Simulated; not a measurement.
Relaxation of Ga2H2O (drawn as [OH][GaH][Ga]; pre-relaxed with B3LYP (VWN5)/def2-TZVP). Method: frozen-core MP2/def2-TZVP, restricted.

Input:
```yaml
crystal:
  periodic: [false, false, false]
  atoms:
    - { symbol: Ga, position_ang: [0.80832, 1.043514, -0.051917] }
    - { symbol: Ga, position_ang: [1.284021, -1.716392, -0.196205] }
    - { symbol: O, position_ang: [-0.376536, -0.647014, 0.018051] }
    - { symbol: H, position_ang: [-0.394995, 2.135279, 0.115454] }
    - { symbol: H, position_ang: [-1.32071, -0.815388, 0.114617] }
basis:
  gaussian: { orbitals: def2-TZVP }
correlation:
  method: mp2
scf:
  omitted_lower_state_checks: [cluster_reference, increment]
magnetization:
  spin_polarized: false
relax:
  f_tol: 0.004
  max_steps: 150
  escape_saddle: false
```

Output:

```
[...]
integrals: 0.13 GiB planned
1002 factors; integrals over basis functions are off by at most 3.1e-4 eV
mean field: 0.67 GiB planned
mean field -106738.68267521 eV, -3922.5742382364 hartree, gradient 6.6e-6 eV, S^2 0.000000; 0 other end points of the search recorded, 0 dependent functions left out
19 core orbitals not correlated
reference -106738.68267521 eV, -3922.5742382364 hartree; 17, 17 occupied and 103, 103 virtual orbitals, 1002 factors
densities: 0.53 GiB planned
second order -18.07956188 eV of doubles, -0.00000000 eV of singles
the calculation of the forces begins
relax step   2: F+E_penalty+E_count = -106756.76223709 eV  Δ(F+E_penalty+E_count) = -1.943e-2 eV  max|allowed force component| = 2.018e-1 eV/Å  Δτ_max = 0.0487 Å  (56 SCF iters, accepted)
these checks for a lower state are left out or cut short: starts, cluster_reference, orbital_swaps, neighbouring_geometries, increment
integrals: 0.13 GiB planned
1002 factors; integrals over basis functions are off by at most 3.1e-4 eV
mean field: 0.67 GiB planned
mean field evaluation 32: about -106738.5601 eV, gradient 1.0e-2 eV
mean field -106738.67777977 eV, -3922.5740583320 hartree, gradient 6.5e-6 eV, S^2 0.000000; 0 other end points of the search recorded, 0 dependent functions left out
19 core orbitals not correlated
reference -106738.67777977 eV, -3922.5740583320 hartree; 17, 17 occupied and 103, 103 virtual orbitals, 1002 factors
densities: 0.53 GiB planned
second order -18.08854884 eV of doubles, -0.00000000 eV of singles
the calculation of the forces begins
relax step   3: F+E_penalty+E_count = -106756.76632861 eV  Δ(F+E_penalty+E_count) = -4.092e-3 eV  max|allowed force component| = 1.415e-1 eV/Å  Δτ_max = 0.0357 Å  (56 SCF iters, accepted)
these checks for a lower state are left out or cut short: starts, cluster_reference, orbital_swaps, neighbouring_geometries, increment
integrals: 0.13 GiB planned
1002 factors; integrals over basis functions are off by at most 3.2e-4 eV
mean field: 0.67 GiB planned
mean field -106738.67142065 eV, -3922.5738246389 hartree, gradient 3.2e-6 eV, S^2 0.000000; 0 other end points of the search recorded, 0 dependent functions left out
19 core orbitals not correlated
reference -106738.67142065 eV, -3922.5738246389 hartree; 17, 17 occupied and 103, 103 virtual orbitals, 1002 factors
densities: 0.53 GiB planned
second order -18.09643798 eV of doubles, -0.00000000 eV of singles
the calculation of the forces begins
relax step   4: F+E_penalty+E_count = -106756.76785863 eV  Δ(F+E_penalty+E_count) = -1.530e-3 eV  max|allowed force component| = 6.887e-2 eV/Å  Δτ_max = 0.0139 Å  (46 SCF iters, accepted)
these checks for a lower state are left out or cut short: starts, cluster_reference, orbital_swaps, neighbouring_geometries, increment
integrals: 0.13 GiB planned
1002 factors; integrals over basis functions are off by at most 3.2e-4 eV
mean field: 0.67 GiB planned
mean field -106738.67169477 eV, -3922.5738347127 hartree, gradient 2.3e-6 eV, S^2 0.000000; 0 other end points of the search recorded, 0 dependent functions left out
19 core orbitals not correlated
reference -106738.67169477 eV, -3922.5738347127 hartree; 17, 17 occupied and 103, 103 virtual orbitals, 1002 factors
densities: 0.53 GiB planned
second order -18.09664909 eV of doubles, -0.00000000 eV of singles
the calculation of the forces begins
relax step   5: F+E_penalty+E_count = -106756.76834386 eV  Δ(F+E_penalty+E_count) = -4.852e-4 eV  max|allowed force component| = 3.067e-2 eV/Å  Δτ_max = 0.0063 Å  (46 SCF iters, accepted)
these checks for a lower state are left out or cut short: starts, cluster_reference, orbital_swaps, neighbouring_geometries, increment
integrals: 0.13 GiB planned
1002 factors; integrals over basis functions are off by at most 3.2e-4 eV
mean field: 0.67 GiB planned
mean field evaluation 64: about -106738.6694 eV, gradient 7.2e-4 eV
mean field -106738.66943487 eV, -3922.5737516626 hartree, gradient 2.6e-6 eV, S^2 0.000000; 0 other end points of the search recorded, 0 dependent functions left out
19 core orbitals not correlated
reference -106738.66943487 eV, -3922.5737516626 hartree; 17, 17 occupied and 103, 103 virtual orbitals, 1002 factors
densities: 0.53 GiB planned
second order -18.09888332 eV of doubles, -0.00000000 eV of singles
the calculation of the forces begins
relax step   6: F+E_penalty+E_count = -106756.76831818 eV  Δ(F+E_penalty+E_count) = +2.568e-5 eV  max|allowed force component| = 3.375e-2 eV/Å  Δτ_max = 0.0096 Å  (46 SCF iters, rejected (line search))
these checks for a lower state are left out or cut short: starts, cluster_reference, orbital_swaps, neighbouring_geometries, increment
integrals: 0.13 GiB planned
1002 factors; integrals over basis functions are off by at most 3.2e-4 eV
mean field: 0.67 GiB planned
mean field -106738.67147616 eV, -3922.5738266788 hartree, gradient 1.7e-6 eV, S^2 0.000000; 0 other end points of the search recorded, 0 dependent functions left out
19 core orbitals not correlated
reference -106738.67147616 eV, -3922.5738266788 hartree; 17, 17 occupied and 103, 103 virtual orbitals, 1002 factors
densities: 0.53 GiB planned
second order -18.09694938 eV of doubles, -0.00000000 eV of singles
the calculation of the forces begins
relax step   7: F+E_penalty+E_count = -106756.76842554 eV  Δ(F+E_penalty+E_count) = -8.167e-5 eV  max|allowed force component| = 4.161e-3 eV/Å  Δτ_max = 0.0047 Å  (46 SCF iters, accepted)
these checks for a lower state are left out or cut short: starts, cluster_reference, orbital_swaps, neighbouring_geometries, increment
integrals: 0.13 GiB planned
1002 factors; integrals over basis functions are off by at most 3.2e-4 eV
mean field: 0.67 GiB planned
mean field -106738.67121794 eV, -3922.5738171893 hartree, gradient 8.9e-6 eV, S^2 0.000000; 0 other end points of the search recorded, 0 dependent functions left out
19 core orbitals not correlated
reference -106738.67121794 eV, -3922.5738171893 hartree; 17, 17 occupied and 103, 103 virtual orbitals, 1002 factors
densities: 0.53 GiB planned
second order -18.09721208 eV of doubles, -0.00000000 eV of singles
the calculation of the forces begins
relax step   8: F+E_penalty+E_count = -106756.76843001 eV  Δ(F+E_penalty+E_count) = -4.476e-6 eV  max|allowed force component| = 1.108e-3 eV/Å  Δτ_max = 0.0016 Å  (38 SCF iters, accepted)
these checks for a lower state are left out or cut short: cluster_reference, increment
integrals: 0.13 GiB planned
1002 factors; integrals over basis functions are off by at most 3.2e-4 eV
mean field: 0.67 GiB planned
mean field evaluation 96: about -106738.6552 eV, gradient 6.1e-1 eV
mean field -106738.67121794 eV, -3922.5738171893 hartree, gradient 8.9e-6 eV, S^2 0.000000; 1 other end points of the search recorded, 0 dependent functions left out
19 core orbitals not correlated
reference -106738.67121794 eV, -3922.5738171893 hartree; 17, 17 occupied and 103, 103 virtual orbitals, 1002 factors
densities: 0.53 GiB planned
second order -18.09721208 eV of doubles, -0.00000000 eV of singles
the calculation of the forces begins
Total energy: -106756.76843001 eV, -3923.2388774663 hartree
Atom 0 at     0.765909     0.989032    -0.048820 Å, force     0.000368    -0.001108    -0.000075 eV/Å
Atom 1 at     1.308943    -1.648785    -0.196926 Å, force    -0.000233    -0.000011     0.000024 eV/Å
Atom 2 at    -0.396308    -0.643728     0.020779 Å, force     0.000610     0.000135    -0.000063 eV/Å
Atom 3 at    -0.338668     2.133977     0.108989 Å, force    -0.000800     0.000837     0.000113 eV/Å
Atom 4 at    -1.339776    -0.830497     0.115979 Å, force     0.000055     0.000147     0.000001 eV/Å
Dipole moment:    -0.272954    -0.244039     0.021084 e Å
Checks for a lower state left out: cluster_reference, increment
```

Vibrations at the relaxed geometry, end of the output:

```
reference -106738.67074792 eV, -3922.5737999166 hartree; 17, 17 occupied and 103, 103 virtual orbitals, 1004 factors
densities: 0.53 GiB planned
second order -18.09766372 eV of doubles, -0.00000000 eV of singles
the calculation of the forces begins
Total energy: -106756.76841739 eV, -3923.2388770026 hartree
Atom 0 at     0.765909     0.989032    -0.048820 Å, force     0.000370    -0.001105    -0.000077 eV/Å
Atom 1 at     1.308943    -1.648785    -0.196926 Å, force    -0.000214    -0.000020     0.000022 eV/Å
Atom 2 at    -0.396308    -0.643728     0.020779 Å, force     0.000583     0.000139    -0.000058 eV/Å
Atom 3 at    -0.338668     2.133977     0.108989 Å, force    -0.000799     0.000837     0.000114 eV/Å
Atom 4 at    -1.339776    -0.830497     0.115979 Å, force     0.000059     0.000149    -0.000001 eV/Å
Dipole moment:    -0.272954    -0.244039     0.021084 e Å
Vibrations: 144.66 228.74 282.10 436.92 446.74 542.48 701.79 1846.40 3798.28 cm⁻¹, zero-point energy 0.522477 eV
Checks for a lower state left out: cluster_reference, increment
```

Outcome: it keeps the bonding that the shown geometry already has, which is not the intended one; minimum. Another start of this set ends 26.1 kcal/mol lower at this level ([Ga][O][GaH2]; C2v). Bonds are judged by distance (1.2 times the sum of covalent radii, 1.32 for bridging hydrogen, 1.5 where pieces are held stiffly; atoms across a flat four-ring of two O, N, S or halogen bridges, and doubly bridged s-block atoms, are not joined).
